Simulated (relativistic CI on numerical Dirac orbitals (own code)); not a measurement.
Computed by Dirac-Coulomb-Breit CI, separate exchange-only KLI orbitals for each configuration, QED by a radiative potential, unscaled Slater integrals (own radial code, finite nucleus).

CI space (outside the closed core [Ne]): 3s2 3p6 3d10, 3s2 3p6 3d9 4s, 3s2 3p6 3d9 4p, 3s2 3p6 3d9 4d, 3s2 3p5 3d10 4s, 3s2 3p6 3d9 4f, 3s2 3p5 3d10 4p, 3s2 3p6 3d8 4s2, 3s2 3p5 3d10 4d, 3s2 3p6 3d8 4s 4p, 3s 3p6 3d10 4s, 3s2 3p6 3d9 5s, 3s2 3p5 3d10 4f, 3s2 3p6 3d8 4p2, 3s2 3p6 3d8 4s 4d, 3s2 3p6 3d9 5p, 3s2 3p5 3d9 4s2, 3s 3p6 3d10 4p, 3s2 3p6 3d8 4p 4d, 3s2 3p6 3d9 5d, 3s2 3p6 3d9 5f, 3s2 3p5 3d9 4s 4p, 3s2 3p6 3d9 5g, 3s2 3p6 3d8 4d2, 3s 3p6 3d10 4d, 3s2 3p5 3d9 4p2, 3s2 3p5 3d9 4s 4d, 3s 3p6 3d10 4f, 3s 3p6 3d9 4s2, 3s2 3p5 3d10 5s, 3s2 3p4 3d10 4s2, 3s2 3p6 3d9 6s, 3s2 3p5 3d9 4p 4d, 3s2 3p6 3d9 6p, 3s2 3p5 3d10 5p, 3s2 3p6 3d9 6d. Levels of other configurations are missing.

At this charge energies of transitions that change n are usually good to better than 1 %, and those within a shell (Δn = 0) to a few per cent.

Outline of the computed level scheme of Rn LIX. Lowest level of each configuration: 3s2 3p6 3d10 1S_0 at 0.00 eV; 3s2 3p6 3d9 4s 3D_3 at 2299.02 eV; 3s2 3p6 3d9 4p 3P°_2 at 2426.45 eV; 3s2 3p6 3d9 4d 3P_1 at 2836.12 eV; 3s2 3p5 3d10 4s 3P°_2 at 2911.89 eV; 3s2 3p5 3d10 4p 3P_1 at 3040.91 eV; 3s2 3p6 3d9 4f 3P°_0 at 3075.41 eV.

Some strong electric-dipole decays among the lowest 45 levels: 3s2 3p5 3d10 4s 1P°_1 → 3s2 3p6 3d10 1S_0 (4.9e+13 s⁻¹); 3s2 3p6 3d9 4p 1P°_1 → 3s2 3p6 3d10 1S_0 (2.8e+13 s⁻¹); 3s2 3p6 3d9 4p 3D°_1 → 3s2 3p6 3d10 1S_0 (1.7e+13 s⁻¹); 3s2 3p5 3d10 4p 3P_1 → 3s2 3p6 3d9 4p 3P°_2 (3.5e+12 s⁻¹); 3s2 3p5 3d10 4s 1P°_1 → 3s2 3p6 3d9 4s 1D_2 (3.4e+12 s⁻¹); 3s2 3p5 3d10 4s 3P°_2 → 3s2 3p6 3d9 4s 3D_3 (3.1e+12 s⁻¹); 3s2 3p5 3d10 4p 3D_2 → 3s2 3p6 3d9 4p 3F°_3 (3.0e+12 s⁻¹); 3s2 3p6 3d9 4d 3G_3 → 3s2 3p6 3d9 4p 3F°_2 (2.3e+12 s⁻¹).

LS names give the leading component of a level, which can be under half, so a name can repeat, a term be missing and a line seem to break the LS rules.

Timing: the calculation behind this took 4.8 s on one thread (processor not recorded).
